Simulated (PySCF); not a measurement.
Structure with atom numbers: `[CH2:1]=[C:2]([CH3:3])[Si@H:4]([Cl:5])/[CH:6]=[CH:7]\[CH3:8]`; H(Xn) means a hydrogen on atom n. Ha(C1) is cis to C3; Hb(C1) is trans to C3.

All values are calculated (PySCF 2.14): geometry: GFN2-xTB, shielding tensors at PBE0/pcSseg-1 (GIAO). One computed conformer, rapidly exchanging positions averaged, isolated molecule, non-relativistic.

Chemical shifts δ = σref − σ; 13C (σref 186.93), 1H (σref 31.72), 29Si (σref 349.16) vs TMS; HCl for 35Cl (σref 949.78), all at this level.

```json
{"atoms": "C2", "nucleus": "13C", "count": "1", "δ (ppm)": "151.9"}
{"atoms": "H(C3)", "nucleus": "1H", "count": "3", "δ (ppm)": "2.13"}
{"atoms": "H(C7)", "nucleus": "1H", "count": "1", "δ (ppm)": "6.94"}
{"atoms": "C1", "nucleus": "13C", "count": "1", "δ (ppm)": "?"}
{"atoms": "Hb(C1)", "nucleus": "1H", "count": "1", "δ (ppm)": "?"}
{"atoms": "C6", "nucleus": "13C", "count": "1", "δ (ppm)": "131.3"}
{"atoms": "Ha(C1)", "nucleus": "1H", "count": "1", "δ (ppm)": "6.15"}
{"atoms": "H(C6)", "nucleus": "1H", "count": "1", "δ (ppm)": "?"}
{"atoms": "H(C8)", "nucleus": "1H", "count": "3", "δ (ppm)": "?"}
{"atoms": "H(Si4)", "nucleus": "1H", "count": "1", "δ (ppm)": "5.70"}
{"atoms": "Si4", "nucleus": "29Si", "count": "1", "δ (ppm)": "-12.4"}
{"atoms": "Cl5", "nucleus": "35Cl", "count": "1", "δ (ppm)": "-34"}
{"atoms": "C3", "nucleus": "13C", "count": "1", "δ (ppm)": "?"}
{"atoms": "C8", "nucleus": "13C", "count": "1", "δ (ppm)": "25.1"}
{"atoms": "C7", "nucleus": "13C", "count": "1", "δ (ppm)": "157.4"}
```

Q: Complete the table.

A: 
- C1: 135.9 ppm, terminal =CH2 carbon; as expected for a trigonal carbon in a double bond
- C3: 25.5 ppm, allylic methyl carbon; a saturated carbon with 1 carbon neighbour and no heteroatom attached
- H(C6): 5.72 ppm, hydrogen on an alkene CH; a vinylic proton, deshielded by the sp2 carbon and the C=C anisotropy
- Hb(C1): 5.66 ppm, hydrogen on a terminal =CH2 carbon; attached to an sp2 carbon and in the plane of the double bond
- H(C8): 1.83 ppm, hydrogen on an allylic methyl carbon; allylic position

Shifts are as computed. Against solution values, carbons near 30 ppm lie about +3 ppm off and those near 130 ppm about +5 ppm. Of 1211 compounds with measured shifts, 218 miss one by over three times the rms of a fit or turn the order of signals round; such compounds aren't used in these exercises.

The PBE0/pcSseg-1 NMR shielding run behind this (19 atoms in its input) took 61 s of wall time on one thread of Arm Neoverse N1, with a peak memory of 0.93 GiB. The host was shared, so the time is rough.
